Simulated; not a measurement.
Tuning the range parameter of LC-ωPBE so that −HOMO meets the ionisation energy; basis def2-SVP. System: fac-La(sacac)3 (C₁₅H₂₁LaO₃S₃). The state is a singlet with charge 0. Geometry: PBE-D4/def2-SVP. The ionised state is a doublet.

Geometry of the singlet:

```xyz
43

La   -0.049    0.099   -0.131
S    -1.471   -1.400    1.968
C    -3.100   -0.922    2.193
C    -3.786   -1.601    3.359
C    -3.867   -0.007    1.447
C    -3.498    0.744    0.303
C    -4.528    1.625   -0.367
O    -2.335    0.731   -0.233
H    -4.862   -1.344    3.424
H    -3.678   -2.701    3.282
H    -3.292   -1.308    4.309
H    -4.908    0.128    1.779
H    -5.504    1.622    0.152
H    -4.672    1.286   -1.414
H    -4.144    2.664   -0.422
S     1.538   -2.368    0.139
C     1.672   -3.279   -1.305
C     2.375   -4.609   -1.131
C     1.232   -2.956   -2.602
C     0.579   -1.784   -3.057
C     0.254   -1.642   -4.527
O     0.239   -0.802   -2.309
H     2.532   -5.133   -2.094
H     3.353   -4.465   -0.630
H     1.779   -5.265   -0.462
H     1.446   -3.704   -3.381
H     0.550   -2.524   -5.124
H     0.765   -0.743   -4.929
H    -0.835   -1.466   -4.648
S     1.574    0.591    2.275
C     2.574    1.978    2.177
C     3.501    2.154    3.362
C     2.638    2.956    1.167
C     1.880    3.059   -0.025
C     2.094    4.246   -0.937
O     0.997    2.213   -0.402
H     4.062    3.108    3.321
H     2.928    2.108    4.310
H     4.227    1.315    3.398
H     3.359    3.771    1.335
H     2.875    4.939   -0.572
H     1.138    4.800   -1.047
H     2.367    3.887   -1.950
```

In the def2 sets La takes a core potential; there is no spin–orbit coupling. Single mean-field runs in def2-SVP are fitted with def2-universal-jkfit.

| ω (1/bohr) | HOMO (eV) | LUMO (eV) | vertical IE (eV) | HOMO + IE (eV) |
| --- | --- | --- | --- | --- |
| 0.1 | -6.45 | -1.33 | 6.94 | 0.49 |
| 0.15 | -6.95 | -0.88 | 7.14 | 0.18 |
| 0.2 | -7.34 | -0.56 | 7.33 | -0.01 |
| 0.3 | -7.88 | -0.17 | 7.64 | -0.24 |

Where does the tuning condition hold?

Near ω = 0.20 bohr⁻¹, by linear interpolation.

Timing: 8 timed runs behind this (inputs of 43 atoms) needed 5.5 to 21 s of wall time each (median 12 s), on one NVIDIA H100 GPU, with 2 threads of AMD EPYC 7R13. Launch command: `dft run in.yaml --threads 2 --pin off --events-out ev --progress --plain --max-ram 32768MiB --backend cuda --devices 0, --max-vram 18GiB`. The hosts and some GPUs were shared with other jobs. The program was a development build.
